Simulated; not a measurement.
Reactions of `Cl[Si]([SeH])([SeH])[SeH]`.

Calculated with an electronic-structure code (gas phase, PBE0-D4/def2-TZVP geometries, no zero-point term in ΔE). CCSD(T)/CBS is the MP2 limit (def2-TZVPP, def2-QZVPP) plus CCSD(T) − MP2 in def2-TZVPP, frozen cores. This one scheme is used for every species, atoms too. DFT in def2-TZVPP. B3LYP here is the variant with VWN-RPA as its local correlation; programs differ in this. Open shells (•) are unrestricted, without spin–orbit coupling. Spin–orbit coupling would lower the free atoms: a little for Cl, Si; clearly for Se. For Se outer-core shells are correlated without core-valence functions, so the limit isn't a true one: a few kJ/mol of doubt a bond, and 10 to 20 or more in all where bonds break to atoms. Scalar relativity is left out up to krypton. One conformer a species, not always the lowest.

```tsv
reaction	B3LYP-D4 (kcal/mol)	ωB97M-V (kcal/mol)	CCSD/CBS(def2) (kcal/mol)	r2SCAN-D4 (kcal/mol)	CCSD(T)/CBS(def2) (kcal/mol)
`Cl[Si]([SeH])([SeH])[SeH]` + `[SeH]C1=NCO1` → `[SeH][Si]([SeH])([SeH])[SeH]` + `ClC1=NCO1`	11.3	11.7	11.9	11.0	11.4
`Cl[Si]([SeH])([SeH])[SeH]` + H₂ → `[SeH][SiH]([SeH])[SeH]` + HCl	18.5	18.3	16.8	19.2	18.1
`Cl[Si]([SeH])([SeH])[SeH]` → Cl• + 3 H• + 3 Se• + Si•	530.1	533.0	529.5	542.6	542.9
`Cl[Si]([SeH])([SeH])[SeH]` + H₂Se → `[SeH][Si]([SeH])([SeH])[SeH]` + HCl	7.2	8.1	7.1	7.6	6.6
```

Largest T1 diagnostic: 0.014, for `ClC1=NCO1`.

Wall-clock times of runs on species here (2 to 9 atoms): CCSD(T)/def2-QZVPP single point (3 runs), 0.15 to 7.5 s each on 2 threads; PBE0-D4/def2-TZVP relaxation (8 runs), 0.15 to 50 s each on 2 to 4 threads, plus one NVIDIA H100 GPU for 3 of the runs. They ran on AMD EPYC 7R13 or Arm Neoverse V1 (where recorded). Some hosts and some GPUs were shared with other jobs. The program was a development build.
